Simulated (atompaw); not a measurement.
## LDA (PW92) PAW (atompaw) dataset for Kr, scalar-relativistic all-electron reference.

krypton (Kr), PAW, made with atompaw 4.2.0.5 (LDA (PW92), scalar-relativistic). Core [Ar] 3d10, reference 4s2 4p4 (charge +2). Waves: 4s (bound): rc 1.15 bohr; 4s channel at -2.65 Ry: rc 1.10 bohr; 4p (bound): rc 1.05 bohr; 4p channel at -1.25 Ry: rc 1.05 bohr; 4d channel at -0.05 Ry: rc 1.15 bohr. Local part: bessel scheme, radius 0.85 bohr. Core correction: smooth core density matched at 1.05 bohr. Augmentation charge: sinc compensation charge, radius 0.60 bohr; PAW radius 1.15 bohr; waves and projectors: custom polynom2 7 10 vanderbiltortho.

Results:

| Item | Value |
| --- | --- |
| Cutoffs needed | 300 Ry and over 300 Ry (the cutoffs (Ry, on a coarse ladder) from which the occupation-weighted sum of valence levels, in a spherical-Bessel basis at the reference potential, stays within 10 and 1 mRy of its value at 400 Ry) |
| Ghost test | ghost state, extra bound levels that the all-electron valence spectrum of the same l lacks: p at -121.0 eV; a true bound ghost makes a file unfit for plane-wave use (spherical-Bessel basis up to 400 Ry, 20 bohr box) |
| Lowest eigenvalue of the overlap operator | 0.47 (s channel) |
| Overlap eigenvalues printed by atompaw (projector basis) | 1.13, 2.56, 11.9, 1.23e+05, 7.3e+09 |
| Share of each valence orbital outside the PAW sphere | 4s 75 %, 4p 84 % |

Generation and tests took about 2.3 s on one core of a shared server CPU.
